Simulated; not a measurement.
Reactions of `[AlH2][SiH2]BC[SiH3]`.

Computed with an electronic-structure code on PBE0-D4/def2-TZVP structures; ΔE is electronic, products minus reactants. CCSD(T)/CBS adds triple-zeta CCSD(T) − MP2 to the extrapolated MP2 energy (def2 sets, frozen cores). This one scheme is used for every species. Each species was taken in one conformer, which may not be the lowest.

Task: Order these by ΔE at CCSD(T)/CBS, lowest first. (Best estimate.)
A. `[AlH2][SiH2]BC[SiH3]` + `PS` → `[AlH2][SiH2]P` + `[SiH3]CBS`
B. `[AlH2][SiH2]BC[SiH3]` + H₂S → `[SiH3]CBS` + `[AlH2][SiH3]`
C. `[AlH2][SiH2]BC[SiH3]` + CH₃SH → `CS[SiH3]` + `CB[SiH2][AlH2]`
D. `[AlH2][SiH2]BC[SiH3]` + `NC(N)(F)F` → `NC(F)(F)N[SiH3]` + `CB[SiH2][AlH2]`
E. `[AlH2][SiH2]BC[SiH3]` + H–F → `FBC[SiH3]` + `[AlH2][SiH3]`
F. `[AlH2][SiH2]BC[SiH3]` + H₂O → `OB[SiH2][AlH2]` + `C[SiH3]`
G. `[AlH2][SiH2]BC[SiH3]` + `[CH3][AlH][BH]O` → `[CH3][Al]([SiH3])[BH]O` + `CB[SiH2][AlH2]`

Result: E (-1.51 eV), A (-1.20 eV), F (-1.11 eV), B (-1.00 eV), C (-0.41 eV), D (-0.30 eV), G (+0.04 eV).

Largest T1 diagnostic: 0.015, for `OB[SiH2][AlH2]`.

Wall-clock times of runs on species here: PBE0-D4/def2-TZVP vibrational analysis (16 runs), 0.8 s to 4.4 min each. They ran on 2 to 4 threads of various AMD EPYC, Arm Neoverse and Intel Xeon processors (where recorded). Some shared hosts; development build.
